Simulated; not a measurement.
Values are calculated unless marked as measured or tabulated.
Problem. All-electron atom: Po L in [Ar] 3d10 4s2 4p5. Code: a radial shooting solver on a logarithmic mesh with Libxc functionals. Model: non-relativistic Kohn-Sham, LB94 model potential, spin-polarised, spherical densities, point nucleus; open shells are filled with parallel spins first (spin-orbit coupling, left out, can overturn this in heavy ions); relativity is left out, which matters for an element this heavy. Some entries of the table are withheld. Estimate them.

orbital,occ.,eigenvalue (eV),<r^2> (bohr^2)
1s up,1,-85848.23,0.0004329
1s down,1,-85848.20,0.0004328
2s up,1,-16683.16,0.006672
2s down,1,-16682.59,0.006672
2p up,3,-16188.34,0.004909
2p down,3,-16187.31,0.004909
3s up,1,-5851.857,0.03946
3s down,1,-5851.670,0.03947
3p up,3,-5619.687,0.03605
3p down,3,-5619.312,0.03606
3d up,5,-5193.830,0.02734
3d down,5,-5193.432,0.02735
4s up,1,-2868.010,(1)
4s down,1,-2865.754,(2)
4p up,3,-2764.601,0.1453
4p down,2,-2762.565,0.1451
4d up,0,-2583.650,0.1351
4d down,0,-2582.288,0.1349
5s up,0,-1715.490,0.4040
5s down,0,-1713.992,0.4043

Solution. 
(1) 4s up <r^2> (bohr^2): 0.1484
(2) 4s down <r^2> (bohr^2): 0.1482

Cost: the calculation behind this needed 0.11 s of wall time on one thread (processor not recorded).
